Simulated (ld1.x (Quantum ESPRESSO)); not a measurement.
Pseudopotential generation for At: RRKJ, LDA (PZ), fully relativistic.

Input for ld1.x (Quantum ESPRESSO) 7.5:

```
&input
   title='At', zed=85., rel=2, dft='PZ', iswitch=3,
   config='[Xe] 4f14 5d10 6s2 6p5', rel_dist='average',
   nld=3, rlderiv=1.80, eminld=-3.0, emaxld=5.0, deld=0.02
 /
 &inputp
   pseudotype=2, tm=.false., lloc=0,
   nlcc=.true., rcore=0.95,
   file_pseudopw='At.UPF', file_wfcaegen='ae.wfc', file_wfcncgen='nc.wfc', file_beta='beta', file_chi='chi'
 /
2
6P  2  1   5.00   0.00  1.65  1.65  0.0
6S  1  0   2.00   0.00  1.35  1.35  0.0
 &test
   configts(1)='6s2 6p5'
 /
```

Command:

```bash
ld1.x < At.in > At.out
```

The program printed (shortened: banner, matrices, multipoles, cross overlaps and the repeated all-electron block are left out):

```
Program LD1 v.7.5
     --------------------------- All-electron run ----------------------------

     At
     dirac relativistic calculation

     atomic number is 85.00
     dft =PZ   lsd =0 sic =0 latt =0  beta=0.20 tr2=1.0E-14
     Exchange-correlation= PZ
                           (   1   1   0   0   0   0   0)
     mesh =1285 r(mesh) = 100.21809 a.u. xmin = -7.00 dx = 0.01250
     1 Ry =  13.60569312 eV, c = 137.03599908

     n l j   nl                  e(Ry)          e(Ha)          e(eV)
     Spin orbit split results
     1 0 0.5 1S 1( 2.00)     -7032.7031     -3516.3516    -95684.8004
     2 0 0.5 2S 1( 2.00)     -1273.8218      -636.9109    -17331.2284
     2 1 0.5 2P 1( 2.00)     -1225.1286      -612.5643    -16668.7234
     2 1 1.5 2P 1( 4.00)     -1034.1760      -517.0880    -14070.6819
     3 0 0.5 3S 1( 2.00)      -310.7074      -155.3537     -4227.3897
     3 1 0.5 3P 1( 2.00)      -288.6481      -144.3241     -3927.2577
     3 1 1.5 3P 1( 4.00)      -245.6083      -122.8041     -3341.6708
     4 0 0.5 4S 1( 2.00)       -73.1015       -36.5507      -994.5960
     4 1 0.5 4P 1( 2.00)       -63.4330       -31.7165      -863.0505
     4 1 1.5 4P 1( 4.00)       -52.6654       -26.3327      -716.5490
     3 2 1.5 3D 1( 4.00)      -209.6556      -104.8278     -2852.5104
     3 2 2.5 3D 1( 6.00)      -200.6012      -100.3006     -2729.3190
     5 0 0.5 5S 1( 2.00)       -13.6652        -6.8326      -185.9246
     5 1 0.5 5P 1( 2.00)       -10.2012        -5.1006      -138.7941
     5 1 1.5 5P 1( 4.00)        -7.9897        -3.9949      -108.7055
     4 2 1.5 4D 1( 4.00)       -36.9858       -18.4929      -503.2175
     4 2 2.5 4D 1( 6.00)       -34.9783       -17.4892      -475.9045
     4 3 2.5 4F 1( 6.00)       -14.5219        -7.2609      -197.5801
     4 3 3.5 4F 1( 8.00)       -14.0442        -7.0221      -191.0816
     5 2 1.5 5D 1( 4.00)        -3.0745        -1.5373       -41.8311
     5 2 2.5 5D 1( 6.00)        -2.7852        -1.3926       -37.8944
     6 0 0.5 6S 1( 2.00)        -1.4348        -0.7174       -19.5212
     6 1 0.5 6P 1( 1.67)        -0.6681        -0.3340        -9.0896
     6 1 1.5 6P 1( 3.33)        -0.4460        -0.2230        -6.0678
     Averaged results
     1 0     1S 1( 2.00)     -7032.7031     -3516.3516    -95684.8004
     2 0     2S 1( 2.00)     -1273.8218      -636.9109    -17331.2284
     2 1     2P 1( 6.00)     -1097.8269      -548.9134    -14936.6957
     3 0     3S 1( 2.00)      -310.7074      -155.3537     -4227.3897
     3 1     3P 1( 6.00)      -259.9549      -129.9774     -3536.8664
     4 0     4S 1( 2.00)       -73.1015       -36.5507      -994.5960
     4 1     4P 1( 6.00)       -56.2546       -28.1273      -765.3828
     3 2     3D 1(10.00)      -204.2230      -102.1115     -2778.5956
     5 0     5S 1( 2.00)       -13.6652        -6.8326      -185.9246
     5 1     5P 1( 6.00)        -8.7269        -4.3634      -118.7350
     4 2     4D 1(10.00)       -35.7813       -17.8907      -486.8297
     4 3     4F 1(14.00)       -14.2489        -7.1245      -193.8667
     5 2     5D 1(10.00)        -2.9009        -1.4505       -39.4691
     6 0     6S 1( 2.00)        -1.4348        -0.7174       -19.5212
     6 1     6P 1( 5.00)        -0.5200        -0.2600        -7.0751

     final scf error:  8.7E-15 reached in  34 iterations

     Etot =  -45831.191941 Ry,  -22915.595971 Ha, -623565.133010 eV

     Ekin =   54118.515671 Ry,   27059.257836 Ha,  736319.916498 eV
     Encl = -116659.828308 Ry,  -58329.914154 Ha,-1587237.823734 eV
     Eh   =   17517.244784 Ry,    8758.622392 Ha,  238334.256892 eV
     Exc  =    -807.124089 Ry,    -403.562044 Ha,  -10981.482666 eV

     normalization and overlap integrals

     s(1S/1S) =  1.000000  <r> =   0.0153  <r2> =    0.0003  r(max) =   0.0093
     s(2S/2S) =  1.000000  <r> =   0.0636  <r2> =    0.0049  r(max) =   0.0547
     s(2P/2P) =  1.000000  <r> =   0.0520  <r2> =    0.0034  r(max) =   0.0400
     s(2P/2P) =  1.000000  <r> =   0.0613  <r2> =    0.0046  r(max) =   0.0477
     s(3S/3S) =  1.000000  <r> =   0.1654  <r2> =    0.0314  r(max) =   0.1545
     s(3P/3P) =  1.000000  <r> =   0.1560  <r2> =    0.0285  r(max) =   0.1433
     s(3P/3P) =  1.000000  <r> =   0.1729  <r2> =    0.0347  r(max) =   0.1584
     s(4S/4S) =  1.000000  <r> =   0.3633  <r2> =    0.1491  r(max) =   0.3438
     s(4P/4P) =  1.000000  <r> =   0.3634  <r2> =    0.1504  r(max) =   0.3395
     s(4P/4P) =  1.000000  <r> =   0.3986  <r2> =    0.1806  r(max) =   0.3753
     s(3D/3D) =  1.000000  <r> =   0.1498  <r2> =    0.0263  r(max) =   0.1234
     s(3D/3D) =  1.000000  <r> =   0.1549  <r2> =    0.0280  r(max) =   0.1281
     s(5S/5S) =  1.000000  <r> =   0.7886  <r2> =    0.6965  r(max) =   0.7370
     s(5P/5P) =  1.000000  <r> =   0.8339  <r2> =    0.7830  r(max) =   0.7652
     s(5P/5P) =  1.000000  <r> =   0.9206  <r2> =    0.9543  r(max) =   0.8456
     s(4D/4D) =  1.000000  <r> =   0.4002  <r2> =    0.1849  r(max) =   0.3614
     s(4D/4D) =  1.000000  <r> =   0.4113  <r2> =    0.1951  r(max) =   0.3753
     s(4F/4F) =  1.000000  <r> =   0.4150  <r2> =    0.2045  r(max) =   0.3270
     s(4F/4F) =  1.000000  <r> =   0.4209  <r2> =    0.2103  r(max) =   0.3312
     s(5D/5D) =  1.000000  <r> =   1.1033  <r2> =    1.3983  r(max) =   0.9463
     s(5D/5D) =  1.000000  <r> =   1.1411  <r2> =    1.4971  r(max) =   0.9825
     s(6S/6S) =  1.000000  <r> =   1.9524  <r2> =    4.3001  r(max) =   1.7029
     s(6P/6P) =  1.000000  <r> =   2.3676  <r2> =    6.4276  r(max) =   1.9785
     s(6P/6P) =  1.000000  <r> =   2.7533  <r2> =    8.7371  r(max) =   2.2420

     ------------------------ End of All-electron run ------------------------

     --------------------- Generating NC pseudopotential ---------------------

      Generating local pot.: lloc=0, matching radius rcloc =   1.3500

      Computing core charge for nlcc:

       r > 0.96 : true rho core
       r < 0.96 : rho core = a sin(br)/r    a=  35.38  b=   2.48

      Integrated core pseudo-charge :  23.18

     Fully relativistic calculation: |psi|^2

     Wfc 6P LC norm =  0.99989908 SC norm =  0.00010036 missing  0.00000056

     Wfc 6P LC norm =  0.99992664 SC norm =  0.00006391 missing  0.00000946

      Wfc   6P  rcut= 1.661  Estimated cut-off energy=       61.54 Ry
      This function has    0 nodes for 0 < r <    1.661

      Wfc   6P  rcut= 1.661  Estimated cut-off energy=       60.29 Ry
      This function has    0 nodes for 0 < r <    1.661

     ------------------- End of pseudopotential generation -------------------

     Computing logarithmic derivative in   1.80150
     Message from routine compute phi:
     negative determinant

      ld=  -0.452129 f2ae  0.613269 faenor  0.591690
     Computing logarithmic derivative in   1.80150
     Computing the partial wave expansion
       no projector for channel:   0
     R is outside the sphere for l=    1 j= 0.50
     R is outside the sphere for l=    1 j= 1.50

     ---------------------- Testing the pseudopotential ----------------------

     At
     dirac relativistic calculation

     atomic number is 85.00   valence charge is  7.00
     dft =PZ   lsd =0 sic =0 latt =0  beta=0.20 tr2=1.0E-14
     mesh =1285 r(mesh) = 100.21809 xmin = -7.00 dx = 0.01250

     n l  j  nl             e AE (Ry)       e PS (Ry)    De AE-PS (Ry)
     1 0 0.5 6S   1( 2.00)       -1.43478       -1.43476       -0.00002
     2 1 0.5 6P   1( 1.67)       -0.66807       -0.66806       -0.00001
     2 1 1.5 6P   1( 3.33)       -0.44598       -0.44598        0.00000

     eps = 3.4E-15  iter =  6

     Etot =  -45831.191941 Ry,  -22915.595971 Ha, -623565.133010 eV
     Etotps =   -70.763387 Ry,     -35.381693 Ha,    -962.784925 eV

     Ekin =       7.190744 Ry,       3.595372 Ha,      97.835050 eV
     Encl =     -41.862594 Ry,     -20.931297 Ha,    -569.569613 eV
     Ehrt =      18.207038 Ry,       9.103519 Ha,     247.719378 eV
     Ecxc =     -54.002884 Ry,     -27.001442 Ha,    -734.746670 eV
     (Ecc =     -47.892295 Ry,     -23.946147 Ha,    -651.607868 eV)
     Epseu=      -0.295690 Ry,      -0.147845 Ha,      -4.023070 eV

     ---------------------- End of pseudopotential test ----------------------
```

Note: ghost states, extra bound levels that the all-electron valence spectrum of the same l lacks: p1/2 at -1589.6 eV, p3/2 at -921.3 eV. A true bound ghost makes a file unfit for plane-wave use.

Generation and configuration tests took about 3.1 s on one core of a shared server CPU.

Transferability test of the new file with ld1.x, input:

```
&input
   title='At', zed=85., rel=2, dft='PZ', iswitch=2,
   config='[Xe] 4f14 5d10 6s2 6p5', rel_dist='average'
 /
 &test
   file_pseudo='At.UPF', nconf=8,
   configts(1)='6s2 6p5',
   configts(2)='6s2 6p4',
   configts(3)='6s2 6p3',
   configts(4)='6s2 6p2',
   configts(5)='6s2 6p1',
   configts(6)='6s2 6p4.5',
   configts(7)='6s2 6p5.3',
   configts(8)='6s1 6p6'
 /
```

```bash
ld1.x < At.test.in > At.test.out
```

Pseudopotential blocks of its output, shortened (energy terms left out):

```
     ---------------------- Testing the pseudopotential ----------------------

     n l  j  nl             e AE (Ry)       e PS (Ry)    De AE-PS (Ry)
     1 0 0.5 6S   1( 2.00)       -1.43478       -1.43476       -0.00002
     2 1 0.5 6P   1( 1.67)       -0.66807       -0.66806       -0.00001
     2 1 1.5 6P   1( 3.33)       -0.44598       -0.44598        0.00000

     eps = 8.1E-15  iter = 16

     Etot =  -45831.191941 Ry,  -22915.595971 Ha, -623565.133011 eV
     Etotps =   -70.763388 Ry,     -35.381694 Ha,    -962.784940 eV

     ---------------------- End of pseudopotential test ----------------------

          ---------------------- Testing the pseudopotential ----------------------

     n l  j  nl             e AE (Ry)       e PS (Ry)    De AE-PS (Ry)
     1 0 0.5 6S   1( 2.00)       -2.06094       -2.06214        0.00120
     2 1 0.5 6P   1( 1.33)       -1.26405       -1.26488        0.00082
     2 1 1.5 6P   1( 2.67)       -1.01274       -1.01326        0.00052

     eps = 6.5E-15  iter = 12

     Etot =  -45830.389694 Ry,  -22915.194847 Ha, -623554.217884 eV
     Etotps =   -69.960900 Ry,     -34.980450 Ha,    -951.866533 eV
     dEtot_ae =       0.802247 Ry
     dEtot_ps =       0.802488 Ry,   Delta E=      -0.000241 Ry

     ---------------------- End of pseudopotential test ----------------------

          ---------------------- Testing the pseudopotential ----------------------

     n l  j  nl             e AE (Ry)       e PS (Ry)    De AE-PS (Ry)
     1 0 0.5 6S   1( 2.00)       -2.75395       -2.75832        0.00437
     2 1 0.5 6P   1( 1.00)       -1.92308       -1.92611        0.00303
     2 1 1.5 6P   1( 2.00)       -1.64093       -1.64331        0.00238

     eps = 7.8E-15  iter = 12

     Etot =  -45828.978422 Ry,  -22914.489211 Ha, -623535.016548 eV
     Etotps =   -68.548158 Ry,     -34.274079 Ha,    -932.645206 eV
     dEtot_ae =       2.213519 Ry
     dEtot_ps =       2.215230 Ry,   Delta E=      -0.001710 Ry

     ---------------------- End of pseudopotential test ----------------------

          ---------------------- Testing the pseudopotential ----------------------

     n l  j  nl             e AE (Ry)       e PS (Ry)    De AE-PS (Ry)
     1 0 0.5 6S   1( 2.00)       -3.49811       -3.50852        0.01041  !
     2 1 0.5 6P   1( 0.67)       -2.63089       -2.63817        0.00728  !
     2 1 1.5 6P   1( 1.33)       -2.31643       -2.32287        0.00644  !

     eps = 6.6E-15  iter = 14

     Etot =  -45826.903858 Ry,  -22913.451929 Ha, -623506.790667 eV
     Etotps =   -66.469149 Ry,     -33.234574 Ha,    -904.358842 eV
     dEtot_ae =       4.288083 Ry
     dEtot_ps =       4.294239 Ry,   Delta E=      -0.006156 Ry

     ---------------------- End of pseudopotential test ----------------------

          ---------------------- Testing the pseudopotential ----------------------

     n l  j  nl             e AE (Ry)       e PS (Ry)    De AE-PS (Ry)
     1 0 0.5 6S   1( 2.00)       -4.28354       -4.30398        0.02044  !
     2 1 0.5 6P   1( 0.33)       -3.37795       -3.39232        0.01437  !
     2 1 1.5 6P   1( 0.67)       -3.02945       -3.04328        0.01383  !

     eps = 4.3E-15  iter = 15

     Etot =  -45824.123235 Ry,  -22912.061617 Ha, -623468.958362 eV
     Etotps =   -63.678485 Ry,     -31.839243 Ha,    -866.389931 eV
     dEtot_ae =       7.068706 Ry
     dEtot_ps =       7.084903 Ry,   Delta E=      -0.016196 Ry

     ---------------------- End of pseudopotential test ----------------------

          ---------------------- Testing the pseudopotential ----------------------

     n l  j  nl             e AE (Ry)       e PS (Ry)    De AE-PS (Ry)
     1 0 0.5 6S   1( 2.00)       -1.73808       -1.73848        0.00040
     2 1 0.5 6P   1( 1.50)       -0.95691       -0.95719        0.00028
     2 1 1.5 6P   1( 3.00)       -0.72044       -0.72059        0.00015

     eps = 6.3E-15  iter = 13

     Etot =  -45830.862940 Ry,  -22915.431470 Ha, -623560.656721 eV
     Etotps =   -70.434352 Ry,     -35.217176 Ha,    -958.308175 eV
     dEtot_ae =       0.329001 Ry
     dEtot_ps =       0.329036 Ry,   Delta E=      -0.000035 Ry

     ---------------------- End of pseudopotential test ----------------------

          ---------------------- Testing the pseudopotential ----------------------

     n l  j  nl             e AE (Ry)       e PS (Ry)    De AE-PS (Ry)
     1 0 0.5 6S   1( 2.00)       -1.26410       -1.26396       -0.00014
     2 1 0.5 6P   1( 1.77)       -0.50525       -0.50516       -0.00009
     2 1 1.5 6P   1( 3.53)       -0.29150       -0.29149       -0.00001

     eps = 5.0E-15  iter = 17

     Etot =  -45831.324145 Ry,  -22915.662072 Ha, -623566.931732 eV
     Etotps =   -70.895580 Ry,     -35.447790 Ha,    -964.583505 eV
     dEtot_ae =      -0.132204 Ry
     dEtot_ps =      -0.132192 Ry,   Delta E=      -0.000011 Ry

     ---------------------- End of pseudopotential test ----------------------

          ---------------------- Testing the pseudopotential ----------------------

     n l  j  nl             e AE (Ry)       e PS (Ry)    De AE-PS (Ry)
     1 0 0.5 6S   1( 1.00)       -1.50367       -1.50751        0.00384
     2 1 0.5 6P   1( 2.00)       -0.72091       -0.72143        0.00052
     2 1 1.5 6P   1( 4.00)       -0.48689       -0.48735        0.00045

     eps = 8.7E-15  iter = 12

     Etot =  -45830.265062 Ry,  -22915.132531 Ha, -623552.522186 eV
     Etotps =   -69.834962 Ry,     -34.917481 Ha,    -950.153065 eV
     dEtot_ae =       0.926879 Ry
     dEtot_ps =       0.928426 Ry,   Delta E=      -0.001547 Ry

     ---------------------- End of pseudopotential test ----------------------
```
